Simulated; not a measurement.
The same path of CH7NO2Si (12 atoms, charge 0, multiplicity 1) was run twice with different band settings. Lost on the way: Si5–H10. Made: N4–H10.

Method: RKS PBE0-D4/def2-SVP.

Relaxed end points:

```xyz
12
Properties=species:S:1:pos:R:3
O -1.504 -0.793 0.841
C -0.399 -0.892 0.010
O -0.743 -1.786 -1.007
N -0.053 0.383 -0.516
Si 0.994 1.514 0.300
H -1.852 -1.685 0.963
H 0.484 -1.271 0.574
H -0.009 -1.805 -1.631
H -0.829 0.767 -1.052
H 2.175 0.740 0.788
H 0.395 2.237 1.467
H 1.418 2.537 -0.702
```

```xyz
12
Properties=species:S:1:pos:R:3
O -1.397 -0.687 0.482
C -0.113 -0.941 0.059
O -0.056 -1.898 -0.935
N 0.404 0.357 -0.388
Si 0.953 1.616 1.145
H -1.646 -1.324 1.160
H 0.556 -1.281 0.870
H -0.819 -1.765 -1.514
H -0.299 0.826 -0.965
H 1.227 0.199 -0.971
H -0.381 2.359 1.007
H 1.646 2.484 0.082
```

Common settings: movable images 7; climbing image yes; spring 5.0 eV/Å²; optimiser quadratic models (default); start path through a guess of the saddle point; iteration limit 60; end points relaxed.

| run | force threshold |
| --- | --- |
| 1 | 0.05 eV/Å |
| 2 | 0.5 eV/Å |

Question: What does each run give, and how far can it be trusted?

Answer: Run 1: converged after 18 iterations, highest image 2.994 eV above the first end. Neighbouring images differ by up to 2.3 eV, so the band resolves the path poorly. A vibrational analysis at the climbing image gives one clearly imaginary mode, 1534i cm⁻¹: a first-order saddle point.
Run 2: converged after 7 iterations, highest image 3.007 eV above the first end. The threshold of 0.5 eV/Å is loose, so the images may lie well off the minimum-energy path. Neighbouring images differ by up to 2.0 eV, so the band resolves the path poorly. The order of the stationary point at the top wasn't checked.
The orbitals stay closed-shell, which can raise the energy where a bond breaks towards radicals; this wasn't checked here.

Wall times: PBE0-D4/def2-SVP relaxation (2 runs, 12 atoms), 50 to 56 s each; PBE0-D4/def2-SVP vibrational analysis, 2.3 min; PBE0-D4/def2-SVP path search (2 runs, 12 atoms), 2.6 to 5.9 min each. They ran on 2 threads of Arm Neoverse V1. Launch command: `dft run input.yaml --threads 2 --pin off --max-ram 3072MiB --backend cpu --events-out ev --progress --plain --runs-dir out`. This isn't a like-for-like benchmark. The hosts were shared, so the times are rough. The program was a development build.
